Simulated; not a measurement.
CH₈GeSSi, SMILES `[SiH3]S[CH2][GeH3]`. Charge 0, multiplicity 1.

```xyz
12

Si   -1.321   -1.872   -0.996
S    -1.163   -0.290    0.416
C     0.502    0.301   -0.006
Ge    0.981    1.822    1.145
H    -2.653   -2.494   -0.798
H    -1.196   -1.353   -2.384
H    -0.247   -2.879   -0.780
H     1.235   -0.494    0.139
H     0.537    0.625   -1.048
H     0.956    1.377    2.614
H     2.394    2.298    0.769
H    -0.026    2.961    0.928
```

Question: List the harmonic frequencies (cm⁻¹, unscaled) at PBE0-D4/def2-TZVP. (Estimate.)

Answer: The calculation gave: 33, 105, 107, 142, 160, 489, 489, 525, 597, 616, 688, 762, 790, 828, 881, 884, 913, 922, 958, 1099, 1152, 1430, 2151, 2167, 2171, 2212, 2214, 2244, 3067, 3129.

Question: Is this a minimum?

Answer: Yes, all 30 modes are real.

Question: Give the ideal-gas thermochemistry at 298.15 K and 1 bar (rigid rotor, harmonic oscillator; point group Cs, symmetry number 1).

Answer: Zero-point energy 202.9 kJ/mol; H(298) − E = 226.6 kJ/mol; entropy 382.2 J/(mol·K), of which translation 171.6, rotation 117.6, vibration 93.0; G(298) − E = 112.7 kJ/mol. Modes under 100 cm⁻¹ are hindered rotations or soft bends, so the harmonic entropy is rough.

Question: And at 400, 500, 600, 800 and 1000 K?

Answer: 
| T (K) | H − E (kJ/mol) | S (J/mol/K) | G − E (kJ/mol) |
| --- | --- | --- | --- |
| 400 | 240.5 | 422.0 | 71.7 |
| 500 | 256.4 | 457.4 | 27.7 |
| 600 | 274.1 | 489.6 | -19.7 |
| 800 | 313.7 | 546.4 | -123.4 |
| 1000 | 357.4 | 595.1 | -237.7 |

Wall times of runs on this molecule (12 atoms): PBE0-D4/def2-TZVP relaxation, 23 s; PBE0-D4/def2-TZVP vibrational analysis, 3.5 min. They ran on 4 threads of Arm Neoverse V2 (where recorded). Some hosts were shared, so the times are rough. The program was a development build.
